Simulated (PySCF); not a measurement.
Molfile (atoms numbered from 1):
```
C2H6Cl2Si2
     RDKit          3D

 12 11  0  0  0  0  0  0  0  0999 V2000
    0.2580    0.5605    1.2874 Cl  0  0  0  0  0  0  0  0  0  0  0  0
   -1.3638   -0.0219    1.3462 C   0  0  0  0  0  0  0  0  0  0  0  0
   -1.7307   -1.2524    0.9793 C   0  0  0  0  0  0  0  0  0  0  0  0
   -3.5013   -1.8561    1.0552 Si  0  0  0  0  0  4  0  0  0  0  0  0
   -4.9272   -0.1735    1.8474 Si  0  0  0  0  0  4  0  0  0  0  0  0
   -6.8502   -0.9586    1.8592 Cl  0  0  0  0  0  0  0  0  0  0  0  0
   -2.0550    0.7393    1.7238 H   0  0  0  0  0  0  0  0  0  0  0  0
   -0.9482   -1.9293    0.6151 H   0  0  0  0  0  0  0  0  0  0  0  0
   -3.6119   -3.0414    1.9609 H   0  0  0  0  0  0  0  0  0  0  0  0
   -3.9651   -2.2764   -0.3032 H   0  0  0  0  0  0  0  0  0  0  0  0
   -4.9143    1.0338    0.9692 H   0  0  0  0  0  0  0  0  0  0  0  0
   -4.5776    0.2484    3.2362 H   0  0  0  0  0  0  0  0  0  0  0  0
  1  2  1  0
  2  3  2  0
  3  4  1  0
  4  5  1  0
  5  6  1  0
  2  7  1  0
  3  8  1  0
  4  9  1  0
  4 10  1  0
  5 11  1  0
  5 12  1  0
M  END
```

Geometry: PBE0-D3(BJ)/def2-SVP; GIAO shifts from PySCF, gas phase, non-relativistic, averaged over equivalent atoms.

At PBE0/cc-pVDZ (130 basis functions, 21 s wall time on 1 thread of an Arm Neoverse N1, shared host):
```json
{"atoms": "Cl1", "δ (ppm)": "265.0"}
{"atoms": "Cl6", "δ (ppm)": "-113.8"}
{"atoms": "C2", "δ (ppm)": "141.9"}
{"atoms": "C3", "δ (ppm)": "122.3"}
{"atoms": "Si5", "δ (ppm)": "-12.6"}
{"atoms": "Si4", "δ (ppm)": "-63.4"}
{"atoms": "H8", "δ (ppm)": "6.03"}
{"atoms": "H7", "δ (ppm)": "5.95"}
{"atoms": "H11/H12", "δ (ppm)": "5.36"}
{"atoms": "H9/H10", "δ (ppm)": "4.29"}
```

Chemical shifts δ = σref − σ; HCl for ³⁵Cl (σ = 960.53 ppm); ¹³C (σ = 196.75 ppm), ²⁹Si (σ = 418.61 ppm), ¹H (σ = 31.29 ppm) against TMS, all at this level.

Q: Estimate the result of repeating the calculation with BP86/pcSseg-1.

A: 
```tsv
atoms	δ at BP86/pcSseg-1	change
Cl1	329.5	+64.5
Cl6	-113.7	+0.1
C2	146.0	+4.1
C3	127.7	+5.4
Si5	-19.3	-6.7
Si4	-75.2	-11.8
H8	6.14	+0.11
H7	5.97	+0.02
H11/H12	5.54	+0.18
H9/H10	4.40	+0.11
```

References, each an isolated molecule treated in the same way: ³⁵Cl (σ = 931.28 ppm) vs HCl; ¹³C (σ = 179.74 ppm), ²⁹Si (σ = 333.91 ppm), ¹H (σ = 31.27 ppm) against TMS.

The largest change is at Cl1 (chlorine bonded to C). Cost: 160 basis functions, 18 s wall time on 1 thread of an Arm Neoverse V2, shared host.

Carbons that carry Cl, above all several Cl atoms, come out too deshielded, partly because spin–orbit coupling is missing.
